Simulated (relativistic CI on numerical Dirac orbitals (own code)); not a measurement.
## Level scheme of Ac LXXXII

Calculated at this level of theory: Dirac-Coulomb-Breit CI, separate exchange-only KLI orbitals for each configuration, a model potential for QED, unscaled Slater integrals (own radial code, finite nucleus).

CI space (outside the closed core 1s2): 2s2.2p4, 2s.2p5, 2p6, 2s2.2p3.3s, 2p5.3s, 2s2.2p3.3p, 2p5.3p, 2s2.2p3.3d, 2p5.3d, 2s.2p4.3s, 2s.2p4.3p, 2s.2p4.3d, 2s2.2p3.4s, 2s2.2p3.4p, 2s2.2p3.4d, 2s2.2p3.4f. Levels of other configurations are missing.

```
No.      Configuration  Term  J   E (eV)    %  Landé g
 41  2s.2p4(1S)<2S>.3s    3S  1  16434.9   66    1.956
 42  2s.2p4(3P)<2P>.3s    1P  1  16445.5   35    0.949
 43  2s.2p4(3P)<2P>.3s    3P  2  16456.0   58    1.337
 44  2s.2p4(3P)<4P>.3p   3D°  3  16464.6   41    1.287
 45  2s.2p4(3P)<4P>.3p   5P°  2  16465.2   29    1.549
 46  2s.2p4(1S)<2S>.3s    1S  0  16486.9   65         
 47  2s.2p4(1S)<2S>.3p   3P°  1  16604.3   50    1.292
 48  2s.2p4(3P)<2P>.3p   3P°  1  16605.9   33    1.283
 49  2s.2p4(1S)<2S>.3p   3P°  0  16606.2   77         
 50  2s.2p4(3P)<2P>.3p   3D°  2  16607.2   30    1.023
 51        2p3(4S°).3p    5P  3  16944.3   55    1.362
 52        2p3(4S°).3p    3P  0  16945.4  100         
 53        2p3(4S°).3p    3P  2  16947.5   39    1.406
 54        2p3(2D°).3p    1P  1  16961.9   53    0.937
 55        2p3(2D°).3p    3F  4  16965.4  100    1.206
 56        2p3(2D°).3p    3D  3  16966.4   71    1.193
 57        2p3(2D°).3p    3P  1  17017.4   78    1.442
 58        2p3(2D°).3p    1D  2  17028.5   51    1.118
 59        2p3(2P°).3p    3P  1  17058.3   52    1.488
 60        2p3(2P°).3p    3D  2  17058.9   42    1.125
 61        2p3(4S°).3d   5D°  1  17105.0   48    1.034
 62        2p3(2D°).3d   3F°  2  17106.0   41    1.034
 63        2p3(4S°).3d   5D°  0  17108.0   55         
 64        2p3(2D°).3d   3G°  3  17110.9   42    1.046
 65        2p3(2D°).3d   3G°  4  17123.0   50    1.007
 66        2p3(2D°).3d   3F°  3  17142.6   39    1.106
 67        2p3(2D°).3d   3D°  2  17146.8   40    1.178
 68        2p3(2D°).3d   3P°  1  17154.0   47    1.423
 69        2p3(2P°).3d   3F°  2  17199.7   71    0.752
 70        2p3(2P°).3d   3D°  1  17226.4   49    0.846
```

Energies count from the lowest computed level; ° marks odd parity. Percentages are summed over parent terms; the parents shown are those of the largest component, closed shells are left out there, and <> holds an intermediate term.

The mean weight of the leading LS term, summed over parents, in these 30 levels is 54 %, and that of the leading jj configuration (from the same eigenvectors) 100 %, so jj coupling describes them better and the LS labels are nominal.

At this charge energies of transitions that change n are usually good to better than 1 %, and those within a shell (Δn = 0) to a few per cent.

LS names give the leading component of a level, which can be under half, so a name can repeat, a term be missing and a line seem to break the LS rules.

Cost: the calculation behind this took 1.5 s of wall time on one thread (processor not recorded).
